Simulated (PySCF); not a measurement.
C2HF5, SMILES FC(F)C(F)(F)F. Atoms are numbered in the order given.

```xyz
8

F      1.4541     0.0592    -1.0970
C      0.8558    -0.4383     0.0000
F      1.4541     0.0592     1.0970
C     -0.6141    -0.0027     0.0000
F     -0.7245     1.3219     0.0000
F     -1.2241    -0.4876     1.0838
F     -1.2241    -0.4876    -1.0838
H      0.9310    -1.5395     0.0000
```
Charge 0, spin multiplicity 1.

Coordinates come from a ωB97X-D3(BJ)/def2-SVP optimisation.

All values below come from CAM-B3LYP/def2-TZVP (PySCF).

Atomic charges (e):

```
atom  meta-Löwdin    IAO  Mulliken
----  -----------  -----  --------
F1          -0.28  -0.29     -0.18
C2           0.43   0.43      0.25
F3          -0.28  -0.29     -0.18
C4           0.78   0.81      0.45
F5          -0.26  -0.27     -0.15
F6          -0.27  -0.28     -0.16
F7          -0.27  -0.28     -0.16
H8           0.13   0.16      0.11
```

**Question.** Give the Mayer and Wiberg (Löwdin basis) orders of the bonds. (An estimate is asked for; the answer gives what the named calculation found.)

**Answer.** 
| bond | Mayer | Wiberg |
|---|---|---|
| F1–C2 | 1.09 | 1.77 |
| C2–F3 | 1.09 | 1.77 |
| C2–C4 | 0.95 | 1.08 |
| C4–F5 | 1.16 | 1.80 |
| C4–F6 | 1.15 | 1.78 |
| C4–F7 | 1.15 | 1.78 |
| C2–H8 | 0.96 | 0.86 |
